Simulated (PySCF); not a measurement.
# An excited-state table with gaps

Compound: C8H5F3.
SMILES: `C=C1C=CC(C(F)=C(F)F)=C1`

Computed with TDDFT B3LYP/def2-SVPD, vertical, gas phase, core orbitals frozen in the response (PySCF 2.14.0, density-fitted response routines). The structure is a single PBE0-D3(BJ)/def2-SVP conformer in the gas phase; no vibrational or solvent corrections. Torsions of this conformer, `[CH2:1]=[C:2]1[CH:3]=[CH:4][C:5]([C:6]([F:7])=[C:8]([F:9])[F:10])=[CH:11]1`: C4–C5–C6–F7 180°.

Orbital energies (eV): HOMO-3 -9.97, HOMO-2 -8.37, HOMO-1 -7.09, HOMO -6.19, LUMO -2.56, LUMO+1 -0.25, LUMO+2 0.32.

Lowest singlets, with some entries withheld (?).

```csv
state,ν̃ (cm⁻¹),f,"main configurations (H = HOMO, L = LUMO)"
S1,24740,0.041,?
S2,34230,?,H-1→L (79%)
S3,?,0.128,"H-2→L (82%), H-1→L+1 (10%)"
S4,45570,?,?
S5,45760,0.668,H→L+1 (81%)
S6,?,?,?
```

Q: What stands in place of each question mark?

A: 
- S1: H→L (90%)
- S2: f = 0.257
- S3: ν̃ = 44090 cm⁻¹
- S4: f = 0.034; H→L+2 (92%)
- S6: ν̃ = 49320 cm⁻¹; f = 0.0001; H-3→L (80%), H→L+3 (18%)

Q: What is the mean static polarisability from the same response equations?

A: 109.6 au (16.24 Å³), with principal values 56.1, 89.9 and 182.8 au.

Q: How far apart are S4 and S6, in eV and cm⁻¹?

A: 6.114 − 5.650 = 0.464 eV, or about 3750 cm⁻¹.

The run took 2.6 min wall on an Arm Neoverse N1 with one thread, shared host with 64 logical CPUs at a one-minute load of 60, and the process peaked at 1.1 GiB of memory.
